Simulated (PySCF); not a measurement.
A species of formula C3H14N2SSi2 has this rotational fingerprint, computed with PBE0/pcSseg-1 in PySCF (dipole) on a GFN2-xTB geometry, gas phase:

- Rotational constants: A = 2859, B = 449.1, C = 434.6 MHz
- Dipole components: |μa| = 1.52 D, |μb| = 2.85 D, |μc| = 0.42 D
- Inertial defect: -139.21 u·Å²
- κ: -0.99

Question: Which structure is it? (One computed conformer of each.)
A. `[CH3:1][CH2:2][Si@@:3]([NH2:4])([SH:5])[NH:6][SiH2:7][CH3:8]` with C1–C2–Si3–N4 -55°, C2–Si3–N4–H 162° and -58°, C2–Si3–S5–H -61°, C2–Si3–N6–Si7 -33°, Si3–N6–Si7–C8 176°
B. `[CH3:1][CH2:2][SiH2:3][S:4][Si:5]([CH3:6])([NH2:7])[NH2:8]` with C1–C2–Si3–S4 -178°, C2–Si3–S4–Si5 -57°, Si3–S4–Si5–C6 -49°, S4–Si5–N7–H 38° and 173°, S4–Si5–N8–H -58° and 75°
C. `[CH3:1][N:2]([CH3:3])[Si@@H:4]([CH3:5])[S:6][SiH2:7][NH2:8]` with C1–N2–Si4–C5 50°, N2–Si4–S6–Si7 -170°, Si4–S6–Si7–N8 76°, S6–Si7–N8–H 175° and 36°
D. `[CH3:1][N:2]([SiH2:3][NH2:4])[SiH2:5][CH2:6][CH2:7][SH:8]` with C1–N2–Si3–N4 75°, N2–Si3–N4–H -174° and -33°, C1–N2–Si5–C6 -48°, N2–Si5–C6–C7 -155°, Si5–C6–C7–S8 -53°
E. `[CH3:1][CH2:2][Si@@H:3]([NH:4][CH3:5])[S:6][SiH2:7][NH2:8]` with C1–C2–Si3–N4 174°, C2–Si3–N4–C5 -59°, C2–Si3–S6–Si7 172°, Si3–S6–Si7–N8 169°, S6–Si7–N8–H 26° and 169°
F. `[CH3:1][S:2][SiH2:3][NH:4][SiH2:5][N:6]([CH3:7])[CH3:8]` with C1–S2–Si3–N4 180°, S2–Si3–N4–Si5 -170°, Si3–N4–Si5–N6 -161°, N4–Si5–N6–C7 43°

Answer: D. It is CN([SiH2]N)[SiH2]CCS, a near-prolate asymmetric top, point group C1. The candidates at the same level (rigid rotor, commonest isotopes):

```csv
SMILES,A (MHz),B (MHz),C (MHz),μa (D),μb (D),μc (D),Δ (u·Å²),point group,rotor
CN([SiH2]N)[SiH2]CCS,2859,449.1,434.6,1.52,2.85,0.42,-139.21,C1,near-prolate asymmetric top
CS[SiH2]N[SiH2]N(C)C,3698,413.5,388.6,0.65,0.32,0.52,-58.29,C1,near-prolate asymmetric top
CC[SiH2]S[Si](C)(N)N,1850,675.9,607.5,0.83,1.70,0.46,-188.90,C1,asymmetric top
CC[Si@@](N)(S)N[SiH2]C,1582,651.0,584.9,0.74,0.91,2.26,-231.72,C1,asymmetric top
CC[Si@@H](NC)S[SiH2]N,1553,686.1,510.2,0.10,0.97,0.16,-71.47,C1,asymmetric top
CN(C)[Si@@H](C)S[SiH2]N,2278,661.0,554.2,0.42,1.68,0.55,-74.40,C1,asymmetric top
```

`CN(C)[Si@@H](C)S[SiH2]N` has B 47 % too high; `CC[Si@@](N)(S)N[SiH2]C` has B 45 % too high; `CC[SiH2]S[Si](C)(N)N` has B 51 % too high; `CC[Si@@H](NC)S[SiH2]N` has B 53 % too high; `CS[SiH2]N[SiH2]N(C)C` has A 29 % too high. No structure here is proved a minimum.

Cost: 6 timed runs behind this (PBE0/pcSseg-1 NMR shielding; inputs of 22 atoms) took 58 s to 2.6 min of wall time each (median 2 min), on one thread of various Arm Neoverse and Intel Xeon processors. The hosts were shared, so the times are rough.
